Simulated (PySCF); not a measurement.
Bonds (- single, = double, # triple, : aromatic): C1-P2, P2-C3, P2-C4, C4:C5, C5:C6, C6:C7, C7:C8, C8:C9, C9-F10, C9:C4. C1 carries H11, H12, H13; C3 carries H14, H15, H16; C5 carries H17; C6 carries H18; C7 carries H19; C8 carries H20.

Relativity neglected, rapidly exchanging positions averaged, isolated molecule, one computed conformer. σ from GIAO-PBE0/pcSseg-1; geometry: GFN2-xTB; PySCF.

References, each an isolated molecule treated in the same way: 13C against TMS.

Do the 13C shifts follow the atomic charges (in e)? Tabulate both.

Results:


```
atoms  hybridisation  δ (ppm)  σ para (ppm)  Hirshfeld    IAO  Mulliken  ESP-fitted
   C9            sp2    173.4          -235      +0.08  +0.29     +0.40       +0.20
   C4            sp2    139.7          -222      -0.07  -0.23     -0.54       +0.05
   C7            sp2    134.5          -203      -0.04  -0.15     -0.07       -0.03
   C5            sp2    133.6          -199      -0.05  -0.15     -0.03       +0.08
   C6            sp2    129.4          -196      -0.06  -0.16     -0.06       -0.42
   C8            sp2    119.9          -190      -0.07  -0.19     -0.12       -0.27
C1/C3            sp3     16.5           -84      -0.17  -0.61     -0.48       -0.42
```

Correlation coefficients of δ with charge over these carbons: Hirshfeld +0.88, IAO +0.90, Mulliken +0.64, ESP-fitted +0.71; with the paramagnetic shielding -0.99. Among the 6 sp2 carbons alone: Hirshfeld +0.93, IAO +0.91, Mulliken +0.60, ESP-fitted +0.72. With so few points, grouped by hybridisation, these coefficients are fragile. Charge is one influence among several: hybridisation and low-lying excitations act through the paramagnetic term.

Shifts are as computed. Against solution values, carbons near 30 ppm lie about +3 ppm off and those near 130 ppm about +5 ppm. Of 1211 compounds with measured shifts, 218 miss one by over three times the rms of a fit or turn the order of signals round; such compounds aren't used in these exercises.

The PBE0/pcSseg-1 NMR shielding run behind this (20 atoms in its input) needed 38 s of wall time on one thread of Arm Neoverse V2, with a peak memory of 1.1 GiB. The host was shared with other jobs, which can slow a run.
